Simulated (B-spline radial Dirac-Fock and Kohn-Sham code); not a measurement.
**Lr³⁺: photoemission with 6120 eV photons**

System: Lr³⁺ in the configuration [Rn] 5f14.

Model: independent-particle photoionisation in a Dirac-Hartree-Slater potential with a Latter tail, all multipoles, thresholds from Dirac-Fock ΔSCF. Program: an atomic code on a B-spline grid. The asymmetry parameter β is from the dipole term alone. Kinetic energies are from the vacuum level.

| subshell | electrons | binding (eV) | kinetic (eV) | σ (kb) | β |
| --- | --- | --- | --- | --- | --- |
| M3 (3p3/2) | 4 | 5902.4 | 217.6 | 49.4 | 0.44 |
| M4 (3d3/2) | 4 | 5210.5 | 909.5 | 79.5 | 0.67 |
| M5 (3d5/2) | 6 | 4911.6 | 1208.4 | 105 | 0.97 |
| N1 (4s) | 2 | 2217.2 | 3902.8 | 4.30 | 1.54 |
| N2 (4p1/2) | 2 | 2004.8 | 4115.2 | 5.50 | 1.62 |
| N3 (4p3/2) | 4 | 1558.1 | 4561.9 | 14.4 | 1.57 |
| N4 (4d3/2) | 4 | 1227.2 | 4892.8 | 15.0 | 1.36 |
| N5 (4d5/2) | 6 | 1149.3 | 4970.7 | 19.9 | 1.37 |
| N6 (4f5/2) | 6 | 712.2 | 5407.8 | 6.92 | 1.05 |
| N7 (4f7/2) | 8 | 690.8 | 5429.2 | 8.37 | 1.01 |
| O1 (5s) | 2 | 551.8 | 5568.2 | 1.37 | 1.59 |
| O2 (5p1/2) | 2 | 461.3 | 5658.7 | 1.64 | 1.71 |
| O3 (5p3/2) | 4 | 345.0 | 5775.0 | 3.85 | 1.65 |
| O4 (5d3/2) | 4 | 211.7 | 5908.3 | 3.27 | 1.43 |
| O5 (5d5/2) | 6 | 194.4 | 5925.6 | 4.24 | 1.40 |
| O6 (5f5/2) | 6 | 44.19 | 6075.8 | 0.941 | 1.05 |
| O7 (5f7/2) | 8 | 41.62 | 6078.4 | 1.11 | 1.01 |
| P1 (6s) | 2 | 106.7 | 6013.3 | 0.291 | 1.61 |
| P2 (6p1/2) | 2 | 76.61 | 6043.4 | 0.298 | 1.72 |
| P3 (6p3/2) | 4 | 56.70 | 6063.3 | 0.594 | 1.66 |

Branching ratios of the spin-orbit partners (statistical value in brackets): 3d 1.32 (1.50), 4p 2.62 (2.00), 4d 1.32 (1.50), 4f 1.21 (1.33), 5p 2.34 (2.00), 5d 1.30 (1.50), 5f 1.18 (1.33), 6p 1.99 (2.00).

Values without a named source are computed, but for edge energies of neutral atoms, which are taken from tables.
